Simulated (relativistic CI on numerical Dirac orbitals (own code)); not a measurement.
**Level scheme of Fm XCVII**

These numbers are calculated, not measured: Dirac-Coulomb-Breit CI, KLI orbitals optimised for each configuration, a model potential for QED, unscaled Slater integrals (own radial code, finite nucleus).

CI space (outside the closed core 1s2): 2s2, 2s 2p, 2p2, 2p 3s, 2p 3p, 2s 3s, 2s 3p, 2s 3d, 2s 4s, 2s 4p, 2s 4d, 2s 4f, 3s2, 3s 3p, 3p2. Levels of other configurations are missing.

| No. | Configuration | Term | J | E (eV) | % | Next component (%) | Landé g |
| --- | --- | --- | --- | --- | --- | --- | --- |
| 1 | 2s2 | 1S | 0 | 0.0 | 99 | 1 2p2 3P |  |
| 2 | 2s 2p | 3P° | 0 | 302.6 | 100 |  |  |
| 3 | 2s 2p | 3P° | 1 | 343.9 | 68 | 32 1P° | 1.235 |
| 4 | 2p2 | 3P | 0 | 825.0 | 66 | 32 1S |  |
| 5 | 2s 2p | 3P° | 2 | 6571.4 | 100 |  | 1.422 |
| 6 | 2s 2p | 1P° | 1 | 6711.2 | 68 | 32 3P° | 1.100 |
| 7 | 2p2 | 3P | 1 | 7019.1 | 100 |  | 1.440 |
| 8 | 2p2 | 1D | 2 | 7033.1 | 66 | 34 3P | 1.090 |
| 9 | 2p2 | 3P | 2 | 13320.1 | 66 | 34 1D | 1.262 |
| 10 | 2p2 | 1S | 0 | 13424.6 | 67 | 33 3P |  |
| 11 | 2s 3s | 3S | 1 | 23035.8 | 100 |  | 1.927 |
| 12 | 2s 3s | 1S | 0 | 23098.0 | 99 |  |  |
| 13 | 2s 3p | 3P° | 1 | 23165.5 | 66 | 33 1P° | 1.259 |
| 14 | 2s 3p | 3P° | 0 | 23170.5 | 100 |  |  |
| 15 | 2p 3s | 3P° | 0 | 23396.2 | 100 |  |  |
| 16 | 2p 3s | 3P° | 1 | 23399.4 | 66 | 33 1P° | 1.260 |
| 17 | 2p 3p | 3D | 1 | 23467.5 | 74 | 22 1P | 0.591 |
| 18 | 2p 3p | 3P | 0 | 23568.7 | 67 | 33 1S |  |
| 19 | 2s 3p | 3P° | 2 | 25031.3 | 100 |  | 1.451 |
| 20 | 2s 3p | 1P° | 1 | 25042.6 | 67 | 33 3P° | 1.153 |
| 21 | 2s 3d | 3D | 1 | 25075.7 | 100 |  | 0.487 |
| 22 | 2s 3d | 3D | 2 | 25079.5 | 63 | 37 1D | 1.056 |
| 23 | 2p 3p | 3D | 2 | 25370.4 | 50 | 32 1D | 1.116 |
| 24 | 2p 3p | 3P | 1 | 25373.4 | 49 | 30 3S | 1.486 |
| 25 | 2s 3d | 3D | 3 | 25508.2 | 100 |  | 1.292 |
| 26 | 2s 3d | 1D | 2 | 25532.8 | 62 | 37 3D | 1.047 |
| 27 | 2p 3s | 3P° | 2 | 29729.6 | 100 |  | 1.437 |
| 28 | 2p 3s | 1P° | 1 | 29744.5 | 67 | 33 3P° | 1.089 |
| 29 | 2p 3p | 3D | 2 | 29840.3 | 49 | 33 1D | 1.104 |
| 30 | 2p 3p | 3P | 1 | 29841.3 | 50 | 29 3S | 1.421 |
| 31 | 2s 4s | 3S | 1 | 30774.4 | 100 |  | 1.937 |
| 32 | 2s 4s | 1S | 0 | 30795.6 | 100 |  |  |
| 33 | 2s 4p | 3P° | 1 | 30824.5 | 67 | 33 1P° | 1.270 |
| 34 | 2s 4p | 3P° | 0 | 30825.8 | 100 |  |  |
| 35 | 2s 4p | 3P° | 2 | 31597.8 | 100 |  | 1.461 |
| 36 | 2s 4p | 1P° | 1 | 31601.6 | 67 | 33 3P° | 1.171 |
| 37 | 2s 4d | 3D | 1 | 31615.0 | 100 |  | 0.503 |
| 38 | 2s 4d | 3D | 2 | 31616.5 | 62 | 37 1D | 1.065 |
| 39 | 2p 3p | 3D | 3 | 31683.3 | 100 |  | 1.283 |
| 40 | 2p 3p | 1P | 1 | 31685.6 | 55 | 37 3S | 1.287 |
| 41 | 2p 3p | 3P | 2 | 31732.6 | 66 | 34 1D | 1.280 |
| 42 | 2p 3p | 1S | 0 | 31778.5 | 67 | 33 3P |  |
| 43 | 2s 4d | 3D | 3 | 31800.0 | 100 |  | 1.303 |
| 44 | 2s 4d | 1D | 2 | 31808.8 | 63 | 37 3D | 1.061 |
| 45 | 2s 4f | 3F° | 3 | 31810.2 | 58 | 42 1F° | 1.017 |

Energies count from the lowest computed level; ° marks odd parity.

The mean weight of the leading LS term, summed over parents, in these 45 levels is 79 %, and that of the leading jj configuration (from the same eigenvectors) 100 %, so jj coupling describes them better and the LS labels are nominal.

At this charge energies of transitions that change n are usually good to better than 1 %, and those within a shell (Δn = 0) to a few per cent.

LS names give the leading component of a level, which can be under half, so a name can repeat, a term be missing and a line seem to break the LS rules.

The calculation behind this took 0.99 s (wall time) on one thread (processor not recorded).
